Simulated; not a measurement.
Several settings on one geometry of cyclo-(Cl2SiNMe)2 (C2H6Cl4N2Si2) (that of the charge 0 singlet, PBE-D4/def2-SVP). The program on 2 threads of AMD EPYC 7R13 on a shared host and a share (18 GiB) of an NVIDIA H100 80GB HBM3; times are rough.

Cartesian coordinates in Å:
```
Si 1.185 0.329 0.216
Cl 1.897 2.256 0.459
Cl 2.824 -0.916 0.405
N -0.193 -0.097 1.197
C -0.428 -0.172 2.624
Si -1.190 -0.316 -0.216
Cl -1.965 -2.215 -0.467
Cl -2.793 0.980 -0.396
N 0.201 0.058 -1.198
C 0.435 0.163 -2.624
H 0.464 -0.571 3.150
H -1.270 -0.860 2.845
H -0.672 0.818 3.069
H 1.465 -0.163 -2.878
H 0.300 1.200 -3.002
H -0.260 -0.496 -3.183
```

Totals from different functionals, basis sets or treatments of relativity can't be compared as stabilities.

DK, ANO-RCC and x2c sets are all-electron and run with scalar relativity unless a key says otherwise.

The spins typed aren't always the lowest for that charge.

Give the basis size and estimate the energy, ⟨S²⟩, dipole and time of these runs.

```
run                    method  charge    state                                                                                                                       further keys
  1  ROKS r2SCAN0/def2-mTZVPP       0  triplet                                                                          scf: {omitted_lower_state_checks: [starts]}; forces asked
  2   UKS revPBE/ANO-RCC-VTZP       1  doublet                                                                          fitting: {mean_field: def2-universal-jkfit}; forces asked
  3       RKS B97/def2-mTZVPP       0  singlet  point_charges: [{charge: 0.50, position_ang: [5.664, -0.367, -0.380]}]; scf: {omitted_lower_state_checks: [starts]}; forces asked
```


```csv
run,functions,energy (Eh),⟨S²⟩,dipole (D),wall time
1,278,-2609.0295,–,0.49,12 s
2,408,-2615.7956,0.75,–,15 s
3,278,-2609.1589,–,1.72,3.4 s
```
